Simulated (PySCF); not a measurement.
Level dependence for `C=C=CBr`, C₃H₃Br

Geometry:
| atom | x (Å) | y (Å) | z (Å) |
| --- | --- | --- | --- |
| C1 | -1.360 | 0.008 | 0.206 |
| C2 | -0.064 | -0.077 | 0.054 |
| C3 | 1.229 | -0.168 | -0.098 |
| Br4 | 2.230 | 1.076 | -1.108 |
| H5 | -2.045 | -0.478 | -0.498 |
| H6 | -1.799 | 0.567 | 1.039 |
| H7 | 1.833 | -0.964 | 0.344 |

Two-component X2C with spin–orbit coupling, PySCF, PBE0-D3(BJ)/def2-SVP geometry. At PBE/pcSseg-1 (x2c-TZVPall-2c with free s on Br), spin–orbit X2C: σ(Br, atom 4), ppm = 2377; σ(C3), ppm = 100.5; Vzz(Br, atom 4), au = 8.173.

Question: How do these values move with PBE0/pcJ-1 (dyall-v2z on Br), spin–orbit X2C; PBE0/pcJ-2 (dyall-v3z on Br), spin–orbit X2C; B3LYP/pcJ-1 (dyall-v2z on Br), spin–orbit X2C; BHandHLYP/pcJ-1 (dyall-v2z on Br), spin–orbit X2C; KT2/pcJ-1 (dyall-v2z on Br), spin–orbit X2C; PBE/pcJ-1 (dyall-v2z on Br), spin–orbit X2C?

Answer: 
```
                                            level  σ(Br, atom 4), ppm  σ(C3), ppm  Vzz(Br, atom 4), au  basis functions
     PBE0/pcJ-1 (dyall-v2z on Br), spin–orbit X2C                2477       105.4                8.566              194
     PBE0/pcJ-2 (dyall-v3z on Br), spin–orbit X2C                2463       104.4                8.385              353
    B3LYP/pcJ-1 (dyall-v2z on Br), spin–orbit X2C                2417       100.7                8.653              194
BHandHLYP/pcJ-1 (dyall-v2z on Br), spin–orbit X2C                2527       107.2                8.783              194
      KT2/pcJ-1 (dyall-v2z on Br), spin–orbit X2C                2417       113.0                8.180              194
      PBE/pcJ-1 (dyall-v2z on Br), spin–orbit X2C                2376       100.5                8.415              194
```

σ(Br, atom 4), ppm: from 2376 (PBE/pcJ-1 (dyall-v2z on Br), spin–orbit X2C) to 2527 (BHandHLYP/pcJ-1 (dyall-v2z on Br), spin–orbit X2C). σ(C3), ppm: from 100.5 (PBE/pcSseg-1 (x2c-TZVPall-2c with free s on Br), spin–orbit X2C) to 113.0 (KT2/pcJ-1 (dyall-v2z on Br), spin–orbit X2C). Vzz(Br, atom 4), au: from 8.173 (PBE/pcSseg-1 (x2c-TZVPall-2c with free s on Br), spin–orbit X2C) to 8.783 (BHandHLYP/pcJ-1 (dyall-v2z on Br), spin–orbit X2C).

Timing: 7 timed runs behind this (inputs of 7 atoms) took 19 s to 3.5 min of wall time each (median 85 s), on one thread of various Arm Neoverse and Intel Xeon processors. For example: KT2/pcJ-1 Br:dyall-v2z NMR shielding, 41 s; PBE/pcJ-1 Br:dyall-v2z NMR shielding, 56 s; PBE0/pcJ-1 Br:dyall-v2z NMR shielding, 85 s; B3LYP/pcJ-1 Br:dyall-v2z NMR shielding, 1.7 min; BHandHLYP/pcJ-1 Br:dyall-v2z NMR shielding, 2 min; PBE0/pcJ-2 Br:dyall-v3z NMR shielding, 3.5 min. This isn't a like-for-like benchmark. The hosts were shared with other jobs, which can slow a run.
